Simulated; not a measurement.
Ideal-gas functions of CH3F2In (`F[CH](F)[InH2]`) at 298.15 K and 1 bar, from a frequency run at PBE0-D4/def2-TZVP.

Molar mass 167.85 g/mol, point group Cs (symmetry number 1), electronic degeneracy 1, moments of inertia 55.878, 258.831, 295.255 u Å². Harmonic wavenumbers (cm⁻¹, unscaled): 29, 150, 194, 319, 517, 534, 555, 597, 1038, 1091, 1297, 1364, 1820, 1839, 3047.

Use S(trans) = R[1.5 ln M + 2.5 ln T − 1.1517]; rotational temperatures θ = 24.2544 K / I; S(rot) = R[ln(√π/σ · √(T³/θAθBθC)) + 1.5]; for each mode x = 1.438777 ν̃/T, S = R[x/(eˣ − 1) − ln(1 − e⁻ˣ)] and H = RT x/(eˣ − 1); 1 cm⁻¹ = 0.0119627 kJ/mol; R = 8.31446 J/(mol·K).

Q: By hand: the entropy, in J/(mol·K).

A: Translation 172.7. Rotation: θ = 0.4341, 0.0937, 0.0821 K, giving 112.0. Vibration, mode by mode: 24.67, 11.18, 9.16, 5.50, 2.58, 2.42, 2.23, 1.90, 0.34, 0.27, 0.12, 0.09, 0.01, 0.01, 0.00, in all 60.5. Electronic 0.0. Sum 345.2 J/(mol·K).

Q: By hand: H − E and G − E in kJ/mol, counted from the electronic energy.

A: Zero-point energy ½ × 14391 × 0.0119627 = 86.1; thermal vibration 8.7; translation, rotation and pV give 4 RT = 9.9. H − E = 104.7 kJ/mol, and G − E = 104.7 − 298.15 × 345.2/1000 = 1.8 kJ/mol.

Vibration gives 18 % of the entropy, 24.7 J/(mol·K) of it from the mode under 150 cm⁻¹: soft modes count most, and the harmonic formula is weakest for them.

Wall-clock times of runs on this molecule (7 atoms): PBE0-D4/def2-TZVP vibrational analysis, 99 s; PBE0-D4/def2-TZVP relaxation, 1.8 min. They ran on 2 threads of Arm Neoverse V2. The hosts were shared, so the times are rough. The program was a development build.
